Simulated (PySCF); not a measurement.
Radial density of U(80+) (uranium, charge +80)

B3LYP, [Ne] 3s2, closed-shell 1S. Calculation: PySCF 2.14, in an even-tempered Gaussian basis (16 s from 30 bohr⁻², ratio 2.5; 12 p from 38 bohr⁻², ratio 2.5; 4 d from 140 bohr⁻², ratio 2.7; 4 f from 210 bohr⁻², ratio 2.7); the spin-free X2C one-electron Hamiltonian (Gaussian nucleus).

| r (bohr) | 4πr²ρ (e/bohr) |
| --- | --- |
| 0.0155 | 106.0 |
| 0.0261 | 118.3 |
| 0.0439 | 150.6 |
| 0.0739 | 69.58 |
| 0.124 | 24.21 |
| 0.209 | 4.670 |
| 0.352 | 0.05112 |

Densities and radii are taken from the X2C orbitals without a picture-change correction, which distorts them close to the nucleus.

Spin-orbit coupling, which splits the p, d and f shells strongly at this Z, is absent.
